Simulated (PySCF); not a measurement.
The aim was a calculation of H₄Si, triplet, at a GFN2-xTB geometry (a higher spin typed on purpose: for a closed-shell molecule this is an excited state) with B3LYP/pcseg-1 in PySCF.

Here is a job for PySCF.
```python
from pyscf import gto, scf, dft

mol = gto.Mole()
mol.atom = '''
    Si   -0.00000000   -0.00000000   -0.00000000
    H     0.21636537    1.47416717   -0.01722191
    H    -1.34501321    0.20450964    0.60777848
    H     1.34501321   -0.20450964   -0.60777848
    H    -0.21636537   -1.47416717    0.01722191
'''
mol.basis = 'pcseg-1'
mol.spin = 2
mol.verbose = 4
mol.build()

mf = dft.UKS(mol)
mf.xc = 'b33lyp'
mf.kernel()
```

What the program printed (banner, timings and long lists left out):

```
[INPUT]  1 Si     0.000000000000   0.000000000000   0.000000000000 AA    0.000000000000   0.000000000000   0.000000000000 Bohr   0.0
[INPUT]  2 H      0.216365370000   1.474167170000  -0.017221910000 AA    0.408871292140   2.785772213125  -0.032544693242 Bohr   0.0
[INPUT]  3 H     -1.345013210000   0.204509640000   0.607778480000 AA   -2.541706600822   0.386467209433   1.148534871604 Bohr   0.0
[INPUT]  4 H      1.345013210000  -0.204509640000  -0.607778480000 AA    2.541706600822  -0.386467209433  -1.148534871604 Bohr   0.0
[INPUT]  5 H     -0.216365370000  -1.474167170000   0.017221910000 AA   -0.408871292140  -2.785772213125   0.032544693242 Bohr   0.0

nuclear repulsion = 21.2473563960563
number of shells = 11
number of NR pGTOs = 72
number of NR cGTOs = 38
basis = pcseg-1
ecp = {}

******** <class 'pyscf.dft.uks.UKS'> ********
method = UKS
initial guess = minao
damping factor = 0
level_shift factor = 0
DIIS = <class 'pyscf.scf.diis.CDIIS'>
diis_start_cycle = 1
diis_space = 8
diis_damp = 0
SCF conv_tol = 1e-09
SCF conv_tol_grad = None
SCF max_cycles = 50
direct_scf = True
direct_scf_tol = 1e-13
number electrons alpha = 10  beta = 8
XC library pyscf.dft.libxc version 7.1.2
    S. Lehtola, C. Steigemann, M. J. T. Oliveira, and M. A. L. Marques,  SoftwareX 7, 1–5 (2018)
XC functionals = b33lyp
Traceback (most recent call last):
  File "input.py", line 18, in <module>
  File "<string>", line 2, in kernel
  File "site-packages/pyscf/scf/hf.py", line 2089, in scf
  File "site-packages/pyscf/dft/uks.py", line 184, in dump_flags
  File "site-packages/pyscf/dft/rks.py", line 367, in dump_flags
  File "site-packages/pyscf/dft/libxc.py", line 301, in xc_reference
  File "site-packages/pyscf/dft/libxc.py", line 1435, in _get_xc
  File "site-packages/pyscf/dft/libxc.py", line 1426, in _get_system_xc
  File "site-packages/pyscf/dft/libxc.py", line 1279, in __init__
  File "site-packages/pyscf/dft/libxc.py", line 686, in parse_xc
  File "site-packages/pyscf/dft/libxc.py", line 637, in parse_token
KeyError: "LibXCFunctional: name 'B33LYP' not found."
```

### Question
Why isn't this the intended calculation, and what should change?

### Answer
The functional is misspelt as b33lyp. The program stops before any SCF cycle: `KeyError: "LibXCFunctional: name 'B33LYP' not found."`. Mend: type b3lyp.
```diff
 mf = dft.UKS(mol)
-mf.xc = 'b33lyp'
+mf.xc = 'b3lyp'
 mf.kernel()
```
The mended run converges to -291.72032 Eh.
